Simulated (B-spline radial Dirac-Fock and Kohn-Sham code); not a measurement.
# X-ray scattering factor of Ti

System: atomic titanium, configuration [Ar] 3d2 4s1 4p1 (an excited configuration).

Input file task.json (cfg lists n, l and occupation; rrms is the nuclear radius in fm):

```json
{"items": [{
  "Z": 22,
  "q": 0,
  "cfg": [[1, 0, 2], [2, 0, 2], [2, 1, 6], [3, 0, 2], [3, 1, 6], [3, 2, 2], [4, 0, 1], [4, 1, 1]],
  "A": 48,
  "rrms": 3.5921,
  "do": ["scatter"],
  "s": [0.0, 0.08, 0.1, 0.12, 0.14, 0.17, 0.2, 0.24, 0.29, 0.34, 0.41, 0.49, 0.59, 0.71, 0.85, 1.02, 1.22, 1.46, 1.75, 2.1, 2.52, 3.02, 3.61],
  "pz": [0, 0.1, 0.2, 0.3, 0.4, 0.5, 0.6, 0.8, 1.0, 1.2, 1.4, 1.6, 1.8, 2.0, 2.5, 3.0, 4.0, 5.0, 7.0, 10.0, 15.0, 20.0, 30.0, 40.0, 60.0, 100.0],
  "hv_scatter": [1000, 5000, 17479.3, 30000, 50000, 100000, 200000, 500000]
}]}
```

Command: `python xray_run.py task.json out`

These are calculated numbers from a radial finite-basis atomic code; the model is relativistic Hartree-Fock (Dirac-Fock) wave functions, averaged over the configuration. f₀ is the Fourier transform of the spherical electron density, S the Waller-Hartree incoherent function, and s = sin θ/λ. The electron scattering factor follows from the Mott-Bethe formula f_e = 0.023934 Å⁻¹·(Z − f₀)/s².

| s (Å⁻¹) | f₀ | S | f_e (Å) |
| --- | --- | --- | --- |
| 0 | 22.000 | 0.000 | – |
| 0.08 | 19.982 | 2.436 | 7.545 |
| 0.1 | 19.261 | 3.085 | 6.556 |
| 0.12 | 18.570 | 3.678 | 5.701 |
| 0.14 | 17.912 | 4.241 | 4.992 |
| 0.17 | 16.972 | 5.061 | 4.164 |
| 0.2 | 16.065 | 5.864 | 3.551 |
| 0.24 | 14.890 | 6.895 | 2.954 |
| 0.29 | 13.486 | 8.089 | 2.423 |
| 0.34 | 12.197 | 9.166 | 2.030 |
| 0.41 | 10.650 | 10.489 | 1.616 |
| 0.49 | 9.284 | 11.762 | 1.268 |
| 0.59 | 8.096 | 13.027 | 0.956 |
| 0.71 | 7.176 | 14.165 | 0.704 |
| 0.85 | 6.433 | 15.177 | 0.516 |
| 1.02 | 5.664 | 16.185 | 0.376 |
| 1.22 | 4.785 | 17.192 | 0.277 |
| 1.46 | 3.807 | 18.171 | 0.204 |
| 1.75 | 2.865 | 19.039 | 0.150 |
| 2.1 | 2.115 | 19.736 | 0.108 |
| 2.52 | 1.621 | 20.266 | 0.077 |
| 3.02 | 1.330 | 20.684 | 0.054 |
| 3.61 | 1.141 | 21.041 | 0.038 |

f₀ starts at the number of electrons, 22, and has fallen to half at s ≈ 0.39 Å⁻¹. The sum of ⟨r²⟩ over the electrons is 60.13 bohr². It fixes the forward electron scattering factor, f_e(0) = (a₀/3)Σ⟨r²⟩ = 10.607 Å.
